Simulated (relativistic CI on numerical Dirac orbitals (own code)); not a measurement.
Magnetism of Cf5+, 5f7, in a crystal field

Calculated by Dirac-Coulomb-Breit CI, KLI orbitals optimised for each configuration, a model potential for QED, valence Slater integrals scaled by 0.7, one configuration in a parametric crystal field (own radial code).

Field parameters in Wybourne normalisation; cubic f-shell fields have B⁴₄ = √(5/14) B⁴₀ and B⁶₄ = −√(7/2) B⁶₀. The field is a parameter set, without covalency.

S is read from ⟨S²⟩ = S(S + 1).

Powder χT (cm³ K mol⁻¹) by Van Vleck's formula, with temperature-independent terms:

| Field | 2 K | 5 K | 10 K | 20 K | 50 K | 100 K | 200 K | 300 K |
| --- | --- | --- | --- | --- | --- | --- | --- | --- |
| D4h, B20 = 5340, B40 = 9520, B44 = 6540, B60 = 2990, B64 = 720 cm⁻¹ | 5.36 | 5.68 | 5.95 | 5.98 | 5.98 | 6.19 | 6.47 | 6.59 |
| Oh, B40 = -12140, B60 = 3250 cm⁻¹ | 1.98 | 2.34 | 2.94 | 4.05 | 5.54 | 6.03 | 6.37 | 6.52 |

For Oh, B40 = -12140, B60 = 3250 cm⁻¹: what effective moment follows at 300 K?

μ_eff = √(8χT) = 7.22 μB. The LS value g√(J(J + 1)) of the free ion's 8S°_7/2 level is 7.94 μB. The level holds only 62 % of that term, so intermediate coupling accounts for much of any difference.
